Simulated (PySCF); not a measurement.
From one molecule to another.

First species: 2,5-dimethyl-1,3,4-thiadiazole, C4H6N2S.
Atom-mapped SMILES: `[CH3:1][c:2]1[n:3][n:4][c:5]([CH3:6])[s:7]1` (hydrogens: H8, H9, H10 on C1; H11, H12, H13 on C6)

Second species: C₇H₇ (charge +1).
Cartesian coordinates in Å at the GFN2-xTB level; atoms count from 1:
```xyz
14
C7H7 angstrom
C     -1.3441    0.8706   -0.0757
C     -1.5195   -0.5090   -0.0485
C     -0.5506   -1.5052    0.0133
C      0.8328   -1.3681    0.0614
C      1.5891   -0.2007    0.0648
C      1.1486    1.1178    0.0170
C     -0.1566    1.5944   -0.0477
H     -2.2532    1.4591   -0.1240
H     -2.5472   -0.8528   -0.0794
H     -0.9229   -2.5232    0.0257
H      1.3961   -2.2933    0.1050
H      2.6636   -0.3364    0.1120
H      1.9257    1.8735    0.0334
H     -0.2626    2.6728   -0.0794
```

Levels: CAM-B3LYP/def2-SVPD for HOMO energy, LUMO energy, HOMO–LUMO gap, static isotropic polarisability and electronic spatial extent ⟨r²⟩ about the centre of nuclear charge; TDDFT CAM-B3LYP/def2-SVPD for lowest singlet excitation; TDA CAM-B3LYP/def2-SVPD for lowest triplet excitation (Tamm–Dancoff). Geometries: GFN2-xTB. Each species is one conformer at its optimised geometry, gas phase, non-relativistic unless stated; the electronic structure was computed with PySCF and density fitting.

| property | column X | column Y |
| --- | --- | --- |
| HOMO energy | -15.01 eV | -8.74 eV |
| LUMO energy | -6.67 eV | 0.08 eV |
| HOMO–LUMO gap | 8.34 eV | 8.82 eV |
| lowest singlet excitation | 4.99 eV | 4.85 eV |
| lowest triplet excitation (Tamm–Dancoff) | 3.70 eV | 4.15 eV |
| static isotropic polarisability | 73.5 au | 77.8 au |
| electronic spatial extent ⟨r²⟩ about the centre of nuclear charge | 631 bohr² | 872 bohr² |

Question: Which column belongs to which species?

Answer: Column X is the second species and column Y the first. The first has 13 atoms and 60 electrons, the second 14 and 48; their charges are 0 and +1, their HOMO energies -8.74 eV and -15.01 eV.

Question: How does each property change from the first species to the second?

Answer: HOMO energy -6.27 eV; LUMO energy -6.75 eV; HOMO–LUMO gap -0.48 eV; lowest singlet excitation +0.14 eV; lowest triplet excitation (Tamm–Dancoff) -0.45 eV; static isotropic polarisability -4.3 au; electronic spatial extent ⟨r²⟩ about the centre of nuclear charge -241 bohr².

On the first: S1 lies 3.97 eV below the HOMO–LUMO gap; its leading configuration is HOMO→LUMO, weight 0.97. In wavenumbers S1 is 39100 cm⁻¹ (1 eV = 8065.54 cm⁻¹).

On the second: The principal polarisabilities are 40.6, 89.9 and 89.9 au; their mean is the isotropic value. S1 lies 3.35 eV below the HOMO–LUMO gap.

Timing: two timed runs behind this (TDDFT CAM-B3LYP/def2-SVPD; inputs of 13 to 14 atoms) took 26 s of wall time each, on one thread (processor not recorded).
